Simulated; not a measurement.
Isolated molecules relaxed with PBE0-D4/def2-TZVP; ΔE leaves out vibrations. CBS: MP2 limit from def2 TZ/QZ plus the TZ coupled-cluster correction, frozen cores. Functionals use def2-TZVPP. Each species was taken in one conformer, which may not be the lowest.

Reaction (redistribution): `BC[SiH2]BO` + `BC1CO1` → `B[SiH2]BO` + `BCC1CO1`

| level | ΔE (eV) |
| --- | --- |
| PBE0-D4 | 0.74 |
| B2PLYP | 0.75 |
| r2SCAN | 0.77 |
| MP2/def2-TZVPP | 0.83 |
| SCS-MP2/def2-TZVPP | 0.76 |
| CCSD(T)/def2-TZVPP | 0.73 |
| SCS-MP2/def2-QZVPP | 0.77 |
| HF/CBS(def2) | 0.59 |

Q: What does CCSD(T)/CBS give? (Best estimate.)

A: Computed: +0.74 eV. The listed levels differ from it by 0.00, 0.01, 0.03, 0.09, 0.02, -0.01, 0.03, -0.15 eV.

Largest T1 diagnostic among the species: 0.016.

In def2-TZVPP, CCSD(T) changes the Hartree–Fock value by +0.15 eV (the triples alone add +0.03 eV) and MP2 changes it by +0.24 eV.

CCSD(T)/CBS has its own doubt, a few kJ/mol and more with outer-core shells, so smaller differences from it don't rank the levels.

Wall times of runs on species here (9 to 13 atoms): PBE0-D4/def2-TZVPP single point (4 runs), 2.1 to 3.1 s each; CCSD(T)/def2-TZVPP single point (4 runs), 40 s to 3.1 min each. They ran on 2 to 4 threads of various AMD EPYC, Arm Neoverse and Intel Xeon processors. The hosts were shared with other jobs. The program was a development build.
